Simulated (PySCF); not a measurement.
## Substituent effects on heavy-element NMR

GIAO PBE0/pcSseg-1 with x2c-TZVPall-2c (s decontracted) on the heavy atoms, X2C, PBE0-D3(BJ)/def2-SVP geometries, gas phase, PySCF. M is the heaviest atom of each compound, L the lightest kind of atom bonded to it; the spin change is spin–orbit less spin-free X2C; one conformer each, equivalent atoms averaged; a dash stands where the basis or a missing run makes a value unusable.

Known, with spin–orbit coupling:
```
 compound  M  σ(M), ppm  δ(M), ppm (reference)  L  σ(L), ppm  spin change at L, ppm  size of Vzz(M), au  ρ(M) less the first compound's, bohr⁻³
W(CMe)Cl3  W       2434          5984 (W(CO)6)  C     -202.4                  -56.5                3.03                                       –
```

Fill in the table for: W(CMe)F3; W(CMe)(OH)3.

Answers


| compound | M | σ(M), ppm | δ(M), ppm (reference) | L | σ(L), ppm | spin change at L, ppm | size of Vzz(M), au | ρ(M) less the first compound's, bohr⁻³ |
| --- | --- | --- | --- | --- | --- | --- | --- | --- |
| W(CMe)F3 | W | 4058 | 4347 (W(CO)6) | C | -161.4 | -51.0 | 1.63 | +0.6 |
| W(CMe)(OH)3 | W | 4312 | 4091 (W(CO)6) | C | -120.9 | -35.7 | 1.42 | +6.7 |

Timing: 6 timed runs behind this (inputs of 9 to 12 atoms) took 92 s to 12 min of wall time each (median 4.8 min), on one thread of Arm Neoverse V1 or Arm Neoverse V2. The hosts were shared with other jobs, which can slow a run.
